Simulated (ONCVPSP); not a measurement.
**Scattering properties, ONCV potential for protactinium**

* Element: protactinium (Pa)
* Generator: ONCVPSP 4.0.1
* Type: optimised norm-conserving Vanderbilt (ONCV)
* Functional: PBEsol
* Relativity: fully relativistic
* Frozen core: [Xe] 4f14 5d10
* Valence charge: 13
* Reference configuration: 5f2 6s2 6p6 6d1 7s1 (charge +1)
* Partial waves: 6s+7s: rc 2.85 bohr, ncon 5, nbas 10, qcut 5.2 1/bohr, 2 projectors; 6p: rc 3.20 bohr, ncon 4, nbas 8, qcut 3.8 1/bohr, 2 projectors, debl 3.4 Ha; 6d: rc 3.00 bohr, ncon 4, nbas 9, qcut 2.7 1/bohr, 2 projectors, debl 2.5 Ha; 5f: rc 2.00 bohr, ncon 3, nbas 7, qcut 8.7 1/bohr, local
* Local potential: the f channel
* Core correction: Teter function, fcfact 5.75, rcfact 1.7

Open shells are filled in proportion to 2j + 1.

In the p channel the program set the typed energies aside and used -0.967, 0.050 Ha (j = l + 1/2; the other j can differ).

The phase is arctan(r·R′/R) of the radial function R(r), unwrapped; energies in Ha, scanned from -3 to 5 Ha. A pole is an energy at which the radial function vanishes at the test radius. The pseudo phase is shifted by a multiple of π to meet the all-electron one at the reference energy, and phase errors are pseudo minus all-electron; the curves can meet again beyond the range given. Levels narrower than the energy grid can be missing from the lists of poles. Where the grid stepped over a known ghost or core level, its pole and its step of π were put in at the level’s energy.

Q: For each channel, where are the poles, and over which energies does the pseudopotential scatter like the atom?

A:

| channel | radius (bohr) | reference energy (Ha) | poles, all-electron | poles, pseudo | unbroken range about the reference energy with phases within 0.05 rad | phase error 1 Ha above the reference energy (rad) |
| --- | --- | --- | --- | --- | --- | --- |
| s | 2.89 | -0.34 | -1.84, 1.38 | -1.84, -0.99, 1.38 | -1.0 to 3.1 | -0.000 |
| p3/2 | 3.26 | -0.97 | -0.87, 1.57 | -0.87, 1.58, 4.92 | below 0.2 | -0.000 |
| p1/2 | 3.26 | -1.27 | -1.22, 1.18, 4.70 | -1.22, 1.17, 2.75, 4.98 | below 1.9 | -0.000 |
| d5/2 | 3.05 | -0.28 | 0.26, 3.27 | 0.26, 3.25, 4.76 | below 4.1 | -0.001 |
| d3/2 | 3.05 | -0.30 | 0.18, 3.15 | 0.18, 3.16 | below 4.5 | +0.001 |
| f7/2 | 2.03 | -0.29 | 0.19 | 0.21 | below 0.8 | +0.043 |
| f5/2 | 2.03 | -0.32 | 0.14 | 0.21 | -0.4 to 0.5 | +0.065 |

Note: ghosts flagged at negative energy: s at -27.0 eV; GHOST(+) flagged for p3/2 at 5.7 eV, p1/2 at 75.6 eV, d5/2 at 130.1 eV. A true bound ghost makes a file unfit for plane-wave use. The potential misses its own reference levels by up to 0.4 eV.

Phases in the p3/2 channel:

```csv
E (Ha),all-electron,pseudo
-2.98,1.407,1.407
-2.54,1.386,1.386
-2.10,1.352,1.352
-1.66,1.285,1.285
-1.22,0.962,0.962
-0.78,-1.673,-1.673
-0.34,-1.971,-1.972
0.10,-3.059,-3.060
0.54,-4.364,-4.360
0.98,-4.593,-4.591
1.42,-4.688,-4.686
1.86,-4.757,-4.755
2.30,-4.839,-4.837
2.74,-5.031,-5.041
3.18,-6.662,-6.926
3.62,-7.604,-7.647
4.06,-7.738,-7.763
4.50,-7.795,-7.817
4.94,-7.832,-7.855
```

Time and hardware: the ONCVPSP run behind this took 8.8 s of wall time on one thread (processor not recorded).
